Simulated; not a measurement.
## Nudged elastic band run: CH5SeSi, charge +1

Input file:

```yaml
crystal:
  periodic: [false, false, false]
  atoms:
    - { symbol: C, position_ang: [-0.713948, 1.087093, -0.565102] }
    - { symbol: Se, position_ang: [-0.644279, 0.14532, 1.1562] }
    - { symbol: Si, position_ang: [0.860574, -1.340435, 0.741275] }
    - { symbol: H, position_ang: [-1.745397, 0.995795, -0.926596] }
    - { symbol: H, position_ang: [-0.011965, 0.662209, -1.291149] }
    - { symbol: H, position_ang: [-0.465388, 2.134517, -0.355356] }
    - { symbol: H, position_ang: [1.510374, -1.405525, -0.587563] }
    - { symbol: H, position_ang: [1.210039, -2.278964, 1.828281] }
total_charge: 1
basis:
  gaussian: { orbitals: def2-SVPD }
hamiltonian:
  xc: pbe0
  dispersion: d4
neb:
  order_check: false
  images: 7
  f_tol: 0.05
  max_iterations: 60
  final_atoms:
    - { symbol: C, position_ang: [-0.78687811, 0.98779637, -0.64666326] }
    - { symbol: Se, position_ang: [-1.05358742, -0.4207801, 0.69497861] }
    - { symbol: Si, position_ang: [0.93564256, -1.23956739, 0.82369983] }
    - { symbol: H, position_ang: [-1.05760598, 1.93334967, -0.16173828] }
    - { symbol: H, position_ang: [-1.47265754, 0.76217975, -1.47206429] }
    - { symbol: H, position_ang: [0.24824974, 1.02003709, -1.00367823] }
    - { symbol: H, position_ang: [2.03402174, -0.6857253, -0.00077655] }
    - { symbol: H, position_ang: [1.152825, -2.35728009, 1.76623216] }
  initial_path:
    images:
      - { positions_ang: [[-0.713948, 1.087093, -0.565102], [-0.644279, 0.14532, 1.1562], [0.860574, -1.340435, 0.741275], [-1.745397, 0.995795, -0.926596], [-0.011965, 0.662209, -1.291149], [-0.465388, 2.134517, -0.355356], [1.510374, -1.405525, -0.587563], [1.210039, -2.278964, 1.828281]] }
      - { positions_ang: [[-0.74868342, 1.07488915, -0.56391112], [-0.5204885, 0.25745643, 1.17577491], [0.89673631, -1.31080846, 0.74925664], [-1.79334192, 1.01590798, -0.82970106], [-0.13257771, 0.57742243, -1.29167743], [-0.46385888, 2.10714019, -0.46484649], [1.73368429, -1.36576168, -0.35519235], [1.02853982, -2.35623604, 1.58028689]] }
      - { positions_ang: [[-0.78341883, 1.0626853, -0.56272023], [-0.39669801, 0.36959286, 1.19534981], [0.93289862, -1.28118192, 0.75723827], [-1.84128683, 1.03602096, -0.73280611], [-0.25319041, 0.49263586, -1.29220585], [-0.46232976, 2.07976337, -0.57433697], [1.95699457, -1.32599835, -0.12282169], [0.84704065, -2.43350808, 1.33229278]] }
      - { positions_ang: [[-0.81815425, 1.05048146, -0.56152935], [-0.27290751, 0.48172928, 1.21492472], [0.96906093, -1.25155538, 0.76521991], [-1.88923175, 1.05613394, -0.63591117], [-0.37380312, 0.40784929, -1.29273428], [-0.46080063, 2.05238656, -0.68382746], [2.18030486, -1.28623503, 0.10954896], [0.66554147, -2.51078012, 1.08429867]] }
      - { positions_ang: [[-0.85288967, 1.03827761, -0.56033847], [-0.14911701, 0.59386571, 1.23449963], [1.00522324, -1.22192884, 0.77320154], [-1.93717667, 1.07624692, -0.53901623], [-0.49441582, 0.32306272, -1.29326271], [-0.45927151, 2.02500974, -0.79331794], [2.40361515, -1.2464717, 0.34191961], [0.4840423, -2.58805216, 0.83630456]] }
      - { positions_ang: [[-0.83638678, 1.0256573, -0.58191967], [-0.37523462, 0.34020426, 1.09961937], [0.98782807, -1.22633848, 0.78582611], [-1.717284, 1.29052261, -0.44469674], [-0.73897625, 0.43284198, -1.3379631], [-0.2823912, 1.77376658, -0.84590801], [2.3112168, -1.1062851, 0.25624557], [0.65123797, -2.53035914, 1.06878646]] }
      - { positions_ang: [[-0.81988389, 1.01303699, -0.60350086], [-0.60135222, 0.08654281, 0.96473912], [0.9704329, -1.23074811, 0.79845068], [-1.49739132, 1.50479829, -0.35037725], [-0.98353668, 0.54262124, -1.3826635], [-0.10551088, 1.52252342, -0.89849808], [2.21881845, -0.9660985, 0.17057153], [0.81843365, -2.47266612, 1.30126836]] }
      - { positions_ang: [[-0.803381, 1.00041668, -0.62508206], [-0.82746982, -0.16711865, 0.82985887], [0.95303773, -1.23515775, 0.81107526], [-1.27749865, 1.71907398, -0.25605776], [-1.22809711, 0.65240049, -1.42736389], [0.07136943, 1.27128025, -0.95108816], [2.12642009, -0.8259119, 0.08489749], [0.98562933, -2.41497311, 1.53375026]] }
      - { positions_ang: [[-0.78687811, 0.98779637, -0.64666326], [-1.05358742, -0.4207801, 0.69497861], [0.93564256, -1.23956739, 0.82369983], [-1.05760598, 1.93334967, -0.16173828], [-1.47265754, 0.76217975, -1.47206429], [0.24824974, 1.02003709, -1.00367823], [2.03402174, -0.6857253, -0.00077655], [1.152825, -2.35728009, 1.76623216]] }
```

Run as:

```bash
$ dft run input.yaml --threads 2 --pin off --max-ram 3072MiB --backend cpu --events-out ev --progress --plain --runs-dir out
```

Output, in part (warnings, iteration lines, the closing report on the highest movable image, with atoms numbered from 0):

```
NEB end point (image 0): max|allowed force component| = 2.975e-3 eV/Å (the criterion of neb.relax_end_points is 1.000e-2)
NEB end point (image 8): max|allowed force component| = 1.301e-2 eV/Å (the criterion of neb.relax_end_points is 1.000e-2)
NEB iter   1: max|band force component| = 1.159e1 eV/Å  barrier→ = 3.8474 eV  barrier← = 3.8474 eV  Δτ_max = 0.2000 Å  (240 SCF iters)
NEB iter   2: max|band force component| = 2.035e0 eV/Å  barrier→ = 0.8940 eV  barrier← = 0.8940 eV  Δτ_max = 0.2000 Å  (207 SCF iters)
NEB iter   3: max|band force component| = 8.359e-1 eV/Å  barrier→ = 0.7628 eV  barrier← = 0.7628 eV  Δτ_max = 0.1994 Å  (203 SCF iters)
NEB iter   4: max|band force component| = 4.953e-1 eV/Å  barrier→ = 0.6230 eV  barrier← = 0.6229 eV  CI = image 4  Δτ_max = 0.1962 Å  (198 SCF iters)
NEB iter   5: max|band force component| = 6.825e-1 eV/Å  barrier→ = 0.4606 eV  barrier← = 0.4606 eV  CI = image 4  Δτ_max = 0.1990 Å  (190 SCF iters)
NEB iter   6: max|band force component| = 8.465e-1 eV/Å  barrier→ = 0.3230 eV  barrier← = 0.3230 eV  CI = image 4  Δτ_max = 0.2000 Å  (189 SCF iters)
NEB iter   7: max|band force component| = 1.062e0 eV/Å  barrier→ = 0.1889 eV  barrier← = 0.1889 eV  CI = image 4  Δτ_max = 0.1976 Å  (185 SCF iters)
NEB iter   8: max|band force component| = 7.258e-1 eV/Å  barrier→ = 0.1724 eV  barrier← = 0.1723 eV  CI = image 4  Δτ_max = 0.1998 Å  (178 SCF iters)
NEB iter   9: max|band force component| = 5.277e-1 eV/Å  barrier→ = 0.0991 eV  barrier← = 0.0991 eV  CI = image 4  Δτ_max = 0.2000 Å  (186 SCF iters)
NEB iter  10: max|band force component| = 4.618e-1 eV/Å  barrier→ = 0.0398 eV  barrier← = 0.0398 eV  CI = image 4  Δτ_max = 0.1575 Å  (181 SCF iters)
NEB iter  11: max|band force component| = 1.010e0 eV/Å  barrier→ = 0.0376 eV  barrier← = 0.0376 eV  CI = image 5  Δτ_max = 0.2000 Å  (179 SCF iters)
NEB iter  12: max|band force component| = 3.487e-1 eV/Å  barrier→ = 0.0265 eV  barrier← = 0.0265 eV  CI = image 4  Δτ_max = 0.1122 Å  (184 SCF iters)
NEB iter  13: max|band force component| = 2.151e-1 eV/Å  barrier→ = 0.0113 eV  barrier← = 0.0113 eV  CI = image 4  Δτ_max = 0.0630 Å  (182 SCF iters)
NEB iter  14: max|band force component| = 6.655e-1 eV/Å  barrier→ = 0.0095 eV  barrier← = 0.0095 eV  CI = image 3  Δτ_max = 0.1008 Å  (175 SCF iters)
NEB iter  15: max|band force component| = 5.555e-2 eV/Å  barrier→ = 0.0092 eV  barrier← = 0.0091 eV  CI = image 3  Δτ_max = 0.0106 Å  (181 SCF iters)
NEB iter  16: max|band force component| = 3.372e-2 eV/Å  barrier→ = 0.0091 eV  barrier← = 0.0091 eV  CI = image 3  Δτ_max = 0.0000 Å  (361 SCF iters)
Total energy: -74314.61867184 eV, -2731.0118639323 hartree
Atom 0 at    -0.766228     1.045025    -0.578306 Å, force    -0.023629    -0.002081     0.014321 eV/Å
Atom 1 at    -0.936639    -0.224081     0.914753 Å, force     0.004872     0.004444    -0.007707 eV/Å
Atom 2 at     0.924698    -1.301349     0.741920 Å, force    -0.003430    -0.002586    -0.000430 eV/Å
Atom 3 at    -1.689983     1.635505    -0.536576 Å, force     0.003108    -0.000686     0.000640 eV/Å
Atom 4 at    -0.713434     0.500539    -1.527050 Å, force     0.008940    -0.000747    -0.002277 eV/Å
Atom 5 at     0.100445     1.695185    -0.419310 Å, force     0.008214     0.000386    -0.005971 eV/Å
Atom 6 at     1.904804    -0.973040    -0.318359 Å, force     0.001125     0.001234     0.000506 eV/Å
Atom 7 at     1.176347    -2.377774     1.722918 Å, force     0.000799     0.000036     0.000917 eV/Å
Dipole moment:     0.660903    -0.207034    -0.250833 e Å
```

The run converged. A vibrational analysis at the climbing image gives one clearly imaginary mode, 55i cm⁻¹: a first-order saddle point. Limits of this set-up: the dipole of an ion depends on the origin.

Final band (atoms are numbered from 1 in the order of the input):

```tsv
image	path coordinate (Å)	energy (kcal/mol)	dihedral H6–C1–Se2–Si3 (°)
0	0.00	0.0	-121
1	0.52	0.1	-101
2	1.04	0.2	-81
3	1.56	0.2	-62
4	1.87	0.2	-50
5	2.18	0.1	-38
6	2.49	0.1	-25
7	2.80	0.0	-12
8	3.11	0.0	1
```

Run time: 6.4 min on 2 threads of Arm Neoverse V1, with other jobs on the host, peak memory 0.3 GiB.
